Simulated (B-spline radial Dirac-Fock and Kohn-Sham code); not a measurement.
# Form factor and incoherent scattering function of W⁶³⁺

System: tungsten as W⁶³⁺, configuration [Ne] 3s1.

The run's input, task.json:

```json
{"items": [{
  "Z": 74,
  "q": 63,
  "cfg": [[1, 0, 2], [2, 0, 2], [2, 1, 6], [3, 0, 1]],
  "A": 184,
  "rrms": 5.3658,
  "do": ["scatter"],
  "s": [0.0, 0.06, 0.07, 0.08, 0.1, 0.12, 0.15, 0.18, 0.22, 0.27, 0.32, 0.39, 0.48, 0.58, 0.71, 0.86, 1.04, 1.27, 1.54, 1.87, 2.28, 2.77, 3.36],
  "pz": [0, 0.1, 0.2, 0.3, 0.4, 0.5, 0.6, 0.8, 1.0, 1.2, 1.4, 1.6, 1.8, 2.0, 2.5, 3.0, 4.0, 5.0, 7.0, 10.0, 15.0, 20.0, 30.0, 40.0, 60.0, 100.0],
  "hv_scatter": [8047.8, 10000, 20000, 30000, 50000, 100000, 200000, 1000000]
}]}
```

Run with: `python xray_run.py task.json out`

The computed values come from a B-spline atomic structure program: Dirac-Fock densities. f₀ is the Fourier transform of the spherical electron density, S the Waller-Hartree incoherent function, and s = sin θ/λ.

```
s (Å⁻¹)      f₀      S
      0  11.000  0.000
   0.06  10.998  0.003
   0.07  10.997  0.005
   0.08  10.996  0.006
    0.1  10.994  0.010
   0.12  10.991  0.014
   0.15  10.986  0.022
   0.18  10.979  0.031
   0.22  10.969  0.046
   0.27  10.954  0.069
   0.32  10.935  0.097
   0.39  10.904  0.143
   0.48  10.856  0.214
   0.58  10.791  0.307
   0.71  10.691  0.448
   0.86  10.553  0.634
   1.04  10.360  0.883
   1.27  10.077  1.226
   1.54   9.703  1.642
   1.87   9.206  2.149
   2.28   8.558  2.760
   2.77   7.783  3.467
   3.36   6.891  4.298
```

f₀ starts at the number of electrons, 11. The sum of ⟨r²⟩ over the electrons is 0.08612 bohr².
